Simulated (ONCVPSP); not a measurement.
## Fr (Z = 87), ONCV: configuration errors across variants

```
Element                 : Fr
Generator               : ONCVPSP 4.0.1
Type                    : optimised norm-conserving Vanderbilt (ONCV)
Functional              : LDA (Perdew-Wang 92)
Relativity              : scalar-relativistic
Frozen core             : [Xe] 4f14 5d10
Valence charge          : 9
Reference configuration : 6s2 6p6 7s1
Partial waves           : 6s+7s: rc 2.90 bohr, ncon 4, nbas 8, qcut 5.3 1/bohr, 2 projectors; 6p: rc 3.25 bohr, ncon 4, nbas 7, qcut 3.4 1/bohr, 2 projectors, debl 0.9 Ha; d scattering state at 0.12 Ha: rc 2.50 bohr, ncon 3, nbas 6, qcut 4.5 1/bohr, 1 projector
Local potential         : polynomial inside 1.95 bohr (lpopt 5, dvloc0 4 Ha)
Core correction         : Teter function, fcfact 4.75, rcfact 1.1
```

All-electron excitation energies from the reference (eV): (1) 6s2 6p6 7s0 4.190; (2) 6s2 6p6 7s0.5 1.626; (3) 6s2 6p6 7s0 7p1 1.728; (4) 6s1 6p6 7s1 33.589.

2 further variants failed, have other tests or another functional or relativity, and are left out.

Errors AE − PS in meV (a dash: test not solved or not reliable):

| change | (1) | (2) | (3) | (4) | bound ghosts | GHOST(+) flags above zero |
| --- | --- | --- | --- | --- | --- | --- |
| base | -0.2 | -0.1 | +0.2 | -55 | none | s |
| p: qcut 5.2 | -0.2 | -0.1 | +0.2 | -82 | none | s |
| local potential polynomial inside 1.75 bohr (lpopt 1, dvloc0 -1 Ha) | -0.2 | -0.1 | +0.4 | -53 | none | s, p |
| core correction Teter function, fcfact 4.75, rcfact 1.62 | -1.4 | -0.2 | -0.6 | -85 | none | s |
| core correction Teter function, fcfact 1.1, rcfact 1.1 | -0.1 | -0.1 | +0.3 | -43 | none | s |

Q: Give the same row for: core correction Teter function, fcfact 2.25, rcfact 1.05.

A: -0.2, -0.1, +0.3, -47; bound ghosts: none; GHOST(+) flags above zero: s.

Timing: 6 timed runs behind this took 4.7 to 4.8 s of wall time each (median 4.8 s), on one thread (processor not recorded).
